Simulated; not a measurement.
Values are calculated unless marked as measured or tabulated.
Ionisation ladder of mercury, from Hg44+ to Hg65+. Each ion is in the ground configuration listed by NIST, and IE = E(next ion) - E(this ion). Code: a radial shooting solver on a logarithmic mesh with Libxc functionals. Model: non-relativistic Kohn-Sham, PBE, spin-polarised, spherical densities, point nucleus; open shells are filled with parallel spins first (spin-orbit coupling, left out, can overturn this in heavy ions); relativity is left out, which matters for an element this heavy.

species,configuration,E (hartree),"IE, Delta-SCF (eV)",<r> HOMO (bohr),"IE, NIST (eV)",kind,error (eV)
Hg44+,[Kr],-17122.2624,2324.2,0.384,2354,theory,-29.8
Hg45+,[Ar] 3d10 4s2 4p5,-17036.8488,2381.6,0.382,2412,theory,-30.4
Hg46+,[Ar] 3d10 4s2 4p4,-16949.3276,2438.3,0.381,2478,theory,-39.7
Hg47+,[Ar] 3d10 4s2 4p3,-16859.7222,2512.0,0.379,2539,theory,-27.0
Hg48+,[Ar] 3d10 4s2 4p2,-16767.4097,2570.6,0.377,2745,theory,-174.4
Hg49+,[Ar] 3d10 4s2 4p1,-16672.9429,2628.5,0.375,2815,theory,-186.5
Hg50+,[Ar] 3d10 4s2,-16576.3473,2779.5,0.378,2981,theory,-201.5
Hg51+,[Ar] 3d10 4s1,-16474.2024,2843.2,0.377,3050,semi-emp.,-206.7
Hg52+,[Ar] 3d10,-16369.7180,5077.7,0.162,5055,theory,+22.7
Hg53+,[Ar] 3d9,-16183.1163,5216.3,0.161,5191,theory,+25.3
Hg54+,[Ar] 3d8,-15991.4224,5355.7,0.160,5335,theory,+20.7
Hg55+,[Ar] 3d7,-15794.6044,5495.8,0.159,5490,theory,+5.8
Hg56+,[Ar] 3d6,-15592.6367,5636.4,0.158,5636,theory,+0.4
Hg57+,[Ar] 3d5,-15385.5024,5819.0,0.156,5780,theory,+39.0
Hg58+,[Ar] 3d4,-15171.6599,5965.2,0.155,6041,theory,-75.8
Hg59+,[Ar] 3d3,-14952.4433,6112.2,0.154,6192,theory,-79.8
Hg60+,[Ar] 3d2,-14727.8227,6259.9,0.153,6356,theory,-96.1
Hg61+,[Ar] 3d1,-14497.7745,6408.0,0.152,6508,theory,-100.0
Hg62+,[Ar],-14262.2845,6812.2,0.176,6933,theory,-120.8
Hg63+,[Ne] 3s2 3p5,-14011.9393,6938.0,0.175,7066,theory,-128.0
Hg64+,[Ne] 3s2 3p4,-13756.9708,7061.8,0.175,7211,theory,-149.2
Hg65+,[Ne] 3s2 3p3,-13497.4541,7225.8,0.174,7350,theory,-124.2

Reference values: NIST Atomic Spectra Database (exp. = measured, semi-emp. = semi-empirical, theory = theoretical value adopted there). The ionisation energy per charge of the ion left behind rises most, in proportion, at Hg52+ ([Ar] 3d10), from 54.676 to 95.805 eV. Relativity is left out here, which matters for elements this heavy. Open shells are spherical and high-spin; term and fine-structure splittings are not resolved.

Timing: 23 timed runs behind this took 0.09 to 0.16 s of wall time each (median 0.12 s), on one thread (processor not recorded).
